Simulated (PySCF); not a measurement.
H6AlAs (SMILES [AlH3].[AsH3]), singlet, geometry from GFN2-xTB (such geometries of metal compounds can be far from the true shape); PySCF with DF-B3LYP/6-31G*.

Input for PySCF:
```python
from pyscf import gto, scf, dft

mol = gto.M(
    atom='''
Al   -0.81156091   -0.50610796    1.53892567
H     0.44969866   -0.87952336    2.39388342
H    -1.48161360    0.89311958    1.77413553
H    -1.61954447   -1.66697626    0.85945575
As    0.29513900    0.23526029   -0.70297572
H     1.02193119   -1.03518177   -0.38601553
H     1.12849290    0.94267989    0.32064163
H     1.31174014    0.56169571   -1.76993562
''',
    basis='6-31g*',
    verbose=4,
    max_memory=1800,
)

mf = dft.RKS(mol)
mf.xc = 'b3lyp'
mf = mf.density_fit(auxbasis='def2-universal-jkfit')
mf.kernel()
```

What the program printed (banner, timings and long lists left out):

```
PySCF version 2.14.0

[INPUT] verbose = 4
[INPUT] num. atoms = 8
[INPUT] num. electrons = 52
[INPUT] charge = 0
[INPUT] spin (= nelec alpha-beta = 2S) = 0
[INPUT] symmetry False subgroup None
[INPUT] Mole.unit = angstrom
[INPUT] Symbol           X                Y                Z      unit          X                Y                Z       unit  Magmom
[INPUT]  1 Al    -0.811560910000  -0.506107960000   1.538925670000 AA   -1.533627853303  -0.956405433862   2.908148042363 Bohr   0.0
[INPUT]  2 H      0.449698660000  -0.879523360000   2.393883420000 AA    0.849807305984  -1.662058270557   4.523784037937 Bohr   0.0
[INPUT]  3 H     -1.481613600000   0.893119580000   1.774135530000 AA   -2.799843926431   1.687751402687   3.352630259560 Bohr   0.0
[INPUT]  4 H     -1.619544470000  -1.666976260000   0.859455750000 AA   -3.060495494854  -3.150128587552   1.624135983683 Bohr   0.0
[INPUT]  5 As     0.295139000000   0.235260290000  -0.702975720000 AA    0.557731878678   0.444577516086  -1.328431583019 Bohr   0.0
[INPUT]  6 H      1.021931190000  -1.035181770000  -0.386015530000 AA    1.931170067251  -1.956210034443  -0.729463631529 Bohr   0.0
[INPUT]  7 H      1.128492900000   0.942679890000   0.320641630000 AA    2.132542514516   1.781406815235   0.605924864834 Bohr   0.0
[INPUT]  8 H      1.311740140000   0.561695710000  -1.769935620000 AA    2.478829611199   1.061451057243  -3.344693579912 Bohr   0.0

nuclear repulsion = 161.051058471184
number of shells = 32
number of NR pGTOs = 170
number of NR cGTOs = 62
basis = 6-31g*
ecp = {}

******** <class 'pyscf.df.df_jk.DFRKS'> ********
method = DFRKS
initial guess = minao
damping factor = 0
level_shift factor = 0
DIIS = <class 'pyscf.scf.diis.CDIIS'>
diis_start_cycle = 1
diis_space = 8
diis_damp = 0
SCF conv_tol = 1e-09
SCF conv_tol_grad = None
SCF max_cycles = 50
direct_scf = False
XC library pyscf.dft.libxc version 7.1.2
    S. Lehtola, C. Steigemann, M. J. T. Oliveira, and M. A. L. Marques,  SoftwareX 7, 1–5 (2018)
XC functionals = b3lyp
    P. J. Stephens, F. J. Devlin, C. F. Chabalowski, and M. J. Frisch,  J. Phys. Chem. 98, 11623 (1994)
radial grids:
    Treutler-Ahlrichs [JCP 102, 346 (1995); DOI:10.1063/1.469408] (M4) radial grids

becke partition: Becke, JCP 88, 2547 (1988); DOI:10.1063/1.454033
pruning grids: <function nwchem_prune>
grids dens level: 3
symmetrized grids: False
atomic radii adjust function: <function treutler_atomic_radii_adjust>
small_rho_cutoff = 0
Set gradient conv threshold to 3.16228e-05
Initial guess from minao.
tot grids = 98456
******** <class 'pyscf.df.df.DF'> ********
auxbasis = def2-universal-jkfit
init E= -2480.69050907314
  HOMO = -0.307547810683423  LUMO = -0.0968091779751918  gap/eV = 5.73449
cycle= 1 E= -2481.58845235818  delta_E= -0.898  |g|= 0.234  |ddm|= 2.19
  HOMO = -0.263384766372743  LUMO = -0.0693835797517939  gap/eV = 5.27904
cycle= 2 E= -2481.59672720415  delta_E= -0.00827  |g|= 0.167  |ddm|= 0.338
  HOMO = -0.277416390193734  LUMO = -0.0670790346101979  gap/eV = 5.72357
cycle= 3 E= -2481.60009827772  delta_E= -0.00337  |g|= 0.0227  |ddm|= 0.128
  HOMO = -0.280241716745424  LUMO = -0.0669009156173415  gap/eV = 5.80530
cycle= 4 E= -2481.60018180611  delta_E= -8.35e-05  |g|= 0.00397  |ddm|= 0.0262
  HOMO = -0.280265743175169  LUMO = -0.0669777843085564  gap/eV = 5.80386
cycle= 5 E= -2481.60018662521  delta_E= -4.82e-06  |g|= 0.00129  |ddm|= 0.00733
  HOMO = -0.280198717714562  LUMO = -0.0670489217709482  gap/eV = 5.80010
cycle= 6 E= -2481.60018728764  delta_E= -6.62e-07  |g|= 0.000145  |ddm|= 0.00201
  HOMO = -0.280157879913151  LUMO = -0.0670047471263766  gap/eV = 5.80019
cycle= 7 E= -2481.60018729573  delta_E= -8.09e-09  |g|= 4.49e-05  |ddm|= 0.00031
  HOMO = -0.280161267992263  LUMO = -0.0670059105074001  gap/eV = 5.80025
cycle= 8 E= -2481.60018729648  delta_E= -7.46e-10  |g|= 8.25e-06  |ddm|= 7.56e-05
  HOMO = -0.280160158024445  LUMO = -0.0670064131049477  gap/eV = 5.80021
Extra cycle  E= -2481.60018729649  delta_E= -1.73e-11  |g|= 7.63e-06  |ddm|= 2.54e-05
converged SCF energy = -2481.60018729649
```
